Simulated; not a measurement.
A structure relaxed at PBE-D4/def2-SVP, charge 2, singlet:

Cartesian coordinates in Å:
```
Sn -2.502 -2.308 0.791
Sn -0.732 -0.847 3.319
Sn 0.764 -3.153 1.307
Sn 0.213 2.241 2.388
Sn 2.694 -1.587 -0.951
Sn -2.712 -0.183 -1.799
Sn -0.199 -2.223 -2.376
Sn -2.684 1.595 0.967
Sn 2.723 0.184 1.822
Sn 2.511 2.317 -0.766
Sn 0.750 0.861 -3.303
Sn -0.747 3.167 -1.281
O -0.593 -1.510 1.298
O -1.981 -2.128 -1.294
O -3.162 -0.320 0.288
O -1.542 1.025 2.617
O 1.015 0.361 3.008
O 1.014 -2.908 -0.825
O 2.392 -1.762 1.152
O -1.008 2.905 0.834
O 1.993 2.124 1.308
O 1.551 -1.012 -2.600
O 3.175 0.326 -0.271
O -1.012 -0.346 -2.999
O -2.389 1.771 -1.148
O 0.603 1.518 -1.282
O -2.596 -1.900 2.921
O -1.210 -4.032 1.062
O 0.565 -2.602 3.406
O 2.608 1.910 -2.903
O 1.200 4.060 -0.874
O -0.404 2.699 -3.377
C -4.369 -3.354 0.588
C -0.997 -0.577 5.435
C 1.869 -4.977 1.572
C 0.350 3.713 3.932
C 4.456 -2.624 -1.582
C -4.486 -0.305 -2.987
C -0.336 -3.685 -3.932
C -4.448 2.632 1.591
C 4.493 0.295 3.016
C 4.379 3.366 -0.587
C 0.998 0.574 -5.419
C -1.864 4.981 -1.563
H -3.425 -1.763 3.417
H -1.383 -4.917 0.690
H 0.421 -3.289 4.085
H 3.435 1.771 -3.401
H 1.484 4.860 -1.356
H -0.998 2.951 -4.108
H -4.465 -4.087 1.410
H -5.189 -2.614 0.634
H -4.377 -3.868 -0.391
H -0.004 -0.398 5.886
H -1.654 0.298 5.592
H -1.459 -1.484 5.867
H 1.992 -5.455 0.582
H 2.855 -4.720 2.000
H 1.318 -5.649 2.255
H 1.197 3.453 4.592
H 0.515 4.699 3.459
H -0.598 3.712 4.501
H 4.363 -2.855 -2.659
H 5.329 -1.972 -1.400
H 4.543 -3.556 -0.993
H -5.216 0.436 -2.614
H -4.220 -0.090 -4.039
H -4.894 -1.329 -2.899
H -1.197 -3.433 -4.577
H 0.604 -3.660 -4.514
H -0.475 -4.680 -3.472
H -4.369 2.839 2.674
H -4.519 3.577 1.022
H -5.324 1.990 1.383
H 5.263 -0.359 2.569
H 4.836 1.346 3.033
H 4.242 -0.045 4.038
H 4.496 4.062 -1.437
H 4.368 3.923 0.368
H 5.195 2.621 -0.587
H 0.007 0.374 -5.865
H 1.442 1.486 -5.858
H 1.666 -0.293 -5.575
H -1.889 5.521 -0.599
H -1.376 5.602 -2.337
H -2.888 4.712 -1.880
```

Give its formula.

C12H42O20Sn12²⁺ (started as a model of: [(RSn)12O14(OH)6]2+, R = Me).

Summarise the bond lengths by kind (pairs closer than 1.2 times the sum of covalent radii, bridged metal pairs left out).

54 × O–Sn 2.08 to 2.18 Å; 12 × C–Sn 2.14 to 2.15 Å; 36 × C–H 1.11 Å; 6 × H–O 0.98 Å.

In the def2 sets Sn takes a core potential; there is no spin–orbit coupling. Single mean-field runs in def2-SVP are fitted with def2-universal-jkfit.

The PBE-D4/def2-SVP relaxation behind this (86 atoms in its input) took 2.9 min of wall time on one NVIDIA H100 GPU, with 11 threads of AMD EPYC 7R13. The command was `dft run in.yaml --threads 11 --pin off --events-out ev --progress --plain --max-ram 166912MiB --backend cuda --devices 0, --max-vram 75GiB`. The host was shared with other jobs. The program was a development build.
